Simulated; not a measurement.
InMe2Br (C2H6BrIn) was relaxed with r2SCAN-D4 (def2-SVP) in these states: charge +1 doublet, neutral singlet. The geometries follow in no particular order.

In the def2 sets In takes a core potential; there is no spin–orbit coupling.

A:

```xyz
10

In    0.206   -0.926   -0.035
C    -1.734    0.036    0.598
H    -2.110    0.505   -0.319
H    -1.454    0.740    1.390
H    -2.294   -0.848    0.933
C     1.547    0.808   -0.566
H     2.420    0.272   -0.961
H     1.708    1.321    0.390
H     0.980    1.387   -1.305
Br    0.732   -3.294   -0.125
```

B:

```xyz
10

In   -0.167    0.078   -0.417
C     0.522   -1.954   -0.217
H    -0.079   -2.478    0.541
H     1.576   -1.967    0.100
H     0.420   -2.466   -1.184
C    -0.281    1.841    0.819
H    -0.794    2.637    0.263
H     0.733    2.174    1.085
H    -0.833    1.620    1.745
Br   -1.097    0.514   -2.734
```

Q: Judge from the bond lengths which geometry belongs to which state (an estimate).

A: A is the charge +1 doublet (In1–Br10 2.427 Å, In1–C6 2.256 Å, In1–C2 2.256 Å); B is the neutral singlet (In1–Br10 2.535 Å, In1–C6 2.155 Å, In1–C2 2.155 Å).

Time and hardware: of two timed runs behind this (r2SCAN-D4/def2-SVP relaxation; inputs of 10 atoms), the shorter needed 8 s of wall time and the longer 21 s, on 4 threads of Arm Neoverse V2. Launch command: `dft run in.yaml --threads 4 --pin off --events-out ev --progress --plain --max-ram 3916MiB`. The hosts were shared, and the program was a development build.
